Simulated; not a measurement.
Neutral nobelium inside a hard spherical wall (all orbitals vanish at R), configuration held at [Rn] 5f14 7s2 and not refilled when levels cross. All-electron calculation, scalar-relativistic Kohn-Sham, LDA (Slater exchange, VWN5 correlation), spin-polarised, spherical densities, finite nucleus; Fermi nuclear charge, rms radius 5.9 fm (estimated from 0.836 A^(1/3) + 0.57 fm). Program: a radial shooting solver on a logarithmic mesh with Libxc functionals. Eigenvalues in eV for spin up, with the zero of energy where the potential of the charges vanishes at infinity; a dash marks a level that is unbound or too diffuse for the functional's potential to be trusted. A positive occupied level is held by the wall or, in an anion where self-interaction has pushed it up, behind a barrier. The pressure on the wall is -dE/dV.

| R (bohr) | E (hartree) | kinetic (hartree) | e(6s) | e(6p) | e(5f) | e(7s) | e(7p, empty) | e(6d, empty) | pressure (GPa) |
|---|---|---|---|---|---|---|---|---|---|
| free | -36524.3053 | 45117.352 | -63.970 | -25.904 | -5.998 | -4.330 | -0.847 | -0.426 | 0 |
| 20 | -36524.3053 | 45117.352 | -63.970 | -25.904 | -5.998 | -4.330 | -0.846 | -0.425 | < 0.0001 |
| 12 | -36524.3052 | 45117.354 | -63.956 | -25.889 | -5.984 | -4.319 | -0.730 | -0.376 | 0.00244 |
| 7 | -36524.2789 | 45117.546 | -63.106 | -25.057 | -5.145 | -3.455 | 1.507 | 0.738 | 1.28 |
| 5 | -36524.0942 | 45118.476 | -60.744 | -22.822 | -2.786 | 0.234 | 8.628 | 3.924 | 21.7 |
| 4 | -36523.6166 | 45120.660 | -57.370 | -19.710 | 0.711 | 7.506 | 20.978 | 8.874 | 130 |
| 3.5 | -36522.9358 | 45123.742 | -53.883 | -16.398 | 4.474 | 16.219 | 34.522 | 14.173 | 383 |
| 2.5 | -36516.7685 | 45149.878 | -34.600 | 4.806 | 26.345 | 74.586 | 113.65 | 46.261 | 5600 |
| 2 | -36502.0674 | 45206.231 | -3.577 | 43.986 | 59.385 | 177.74 | 239.95 | 101.88 | 30700 |
| 1.5 | -36441.0000 | 45422.308 | 101.85 | 181.39 | 148.40 | 491.34 | 601.24 | 279.71 | 258000 |

Cost: 10 timed runs behind this needed 0.29 to 0.38 s of wall time each (median 0.32 s), on one thread (processor not recorded).
